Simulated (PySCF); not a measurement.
PySCF input:

```python
from pyscf import gto, scf, dft

mol = gto.M(
    atom='''
    C     1.89810304   -0.00695638   -0.13375735
    C     0.71704237   -0.18849680    0.06093693
    C    -0.77587317   -0.34474074    0.26312233
    O    -1.51511058    0.61783038   -0.26041654
    H     2.92521377    0.18217212   -0.32181517
    H    -0.86507089   -0.48866269    1.38731378
    H    -0.97489164   -1.39498896   -0.12397777
    ''',
    basis='def2-tzvpd',
    charge=-1,
    spin=0,
    verbose=4,
)

mf = dft.RKS(mol, xc='tpssh').density_fit(auxbasis='def2-universal-jkfit')
mf.grids.level = 3
mf.conv_tol = 1e-9
mf.max_cycle = 100
mf.max_memory = 1500
mf.kernel()
if not mf.converged:
    mf = mf.newton()
    mf.kernel(mf.make_rdm1())
mf.analyze()
```

Problem. Which total energy does the run end on?

Solution. -191.34391 Eh (TPSSh/def2-TZVPD).

It need not be the lowest isomer of its formula. Whether it binds its extra electron was not tested at this geometry.
